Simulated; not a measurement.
Trial structure: C4H8Si, drawn as C[C@@H]1[C][C@H]1[SiH3].

```xyz
13

C     -0.3923    -0.3880    -0.4997
C      0.2363    -1.4395     0.3988
C      0.6641     0.0132     0.5151
C      2.0495     0.2905    -0.0612
Si    -2.1536     0.0086    -0.0052
H     -0.0774    -0.4583    -1.5622
H      0.3279     0.5251     1.4420
H      2.1018     1.3492    -0.3896
H      2.8124     0.1245     0.7276
H      2.2857    -0.3656    -0.9275
H     -3.0619    -0.9741    -0.6141
H     -2.2932    -0.0412     1.4584
H     -2.4992     1.3556    -0.4822
```
Charge 0, spin multiplicity 1.

Task: Where does a relaxation with PBE/def2-TZVP, restricted take it?

Result: After 17 energy evaluations the energy has fallen by 19.02 kJ/mol and the intended bonds are there. The end point (C1): minimum.

Final geometry:
```xyz
13

C     -0.4439    -0.5318    -0.5122
C      0.3786    -1.5518     0.1381
C      0.7038    -0.1317     0.4263
C      2.0771     0.3608     0.0203
Si    -2.1477     0.0547     0.0027
H     -0.3872    -0.6161    -1.6099
H      0.3127     0.3000     1.3547
H      2.0391     1.4166    -0.2902
H      2.7810     0.2722     0.8611
H      2.4752    -0.2259    -0.8188
H     -3.1958    -0.9060    -0.4596
H     -2.1760     0.1651     1.4926
H     -2.4167     1.3938    -0.6050
```

Another start of this set ends 347.4 kJ/mol lower at this level (CC1=C[SiH2]C1; Cs). The multiplicity was held at 1; other spin states were not compared, and one may lie lower. Bonds are judged by distance (1.2 times the sum of covalent radii, 1.32 for bridging hydrogen, 1.5 where pieces are held stiffly; atoms across a flat four-ring of two O, N, S or halogen bridges, and doubly bridged s-block atoms, are not joined).
